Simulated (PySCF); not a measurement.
Ga2(mu-Cl)2(H)4 (Cl2Ga2H4), SMILES [Cl][GaH2].[Cl][GaH2] (of the two monomers; the molecule is their bridged dimer), neutral, multiplicity 1.

The structure is a stationary point at B3LYP-D3(BJ)/def2-SVP. The isomer is the one that the SMILES or the coordinates give; other isomers of the formula were not compared.

Level of theory: PySCF with TDDFT-PBE/def2-SVPD.

Vertical excitations.  State labels are in the subgroup C2v.

Estimate the UV-visible absorptions. (Estimate from the structure and the level; the computed values follow.)


```
state  symmetry  energy (eV)  λ (nm)      f                                             main pairs
-----  --------  -----------  ------  -----  -----------------------------------------------------
S1           B1         5.36     231  0.000                                        HOMO→LUMO 100 %
S2           B2         5.80     214  0.000                                       HOMO→LUMO+1 98 %
S3           A2         6.12     203  0.000                                       HOMO−1→LUMO 99 %
S4           A1         6.24     199  0.001  HOMO→LUMO+2 56 %, HOMO−2→LUMO 34 %, HOMO−1→LUMO+1 9 %
S5           A1         6.34     196  0.011                     HOMO−2→LUMO 65 %, HOMO→LUMO+2 25 %
S6           A2         6.35     195  0.000                                      HOMO−3→LUMO 100 %
S7           A1         6.58     188  0.010                   HOMO−1→LUMO+1 58 %, HOMO→LUMO+3 36 %
S8           A2         6.68     186  0.000                                     HOMO−2→LUMO+1 90 %
S9           A1         6.70     185  0.000                                       HOMO−4→LUMO 99 %
S10          A2         6.79     182  0.000                                       HOMO→LUMO+4 89 %
T1           B1         5.20     239      0                                         HOMO→LUMO 99 %
T2           B2         5.53     224      0                                       HOMO→LUMO+1 97 %
T3           A2         5.86     212      0                                       HOMO−1→LUMO 97 %
T4           A1         5.87     211      0                   HOMO→LUMO+2 78 %, HOMO−1→LUMO+1 17 %
```
Triplets are in the Tamm–Dancoff approximation, which puts them higher than full response would, so one can lie above its singlet here.
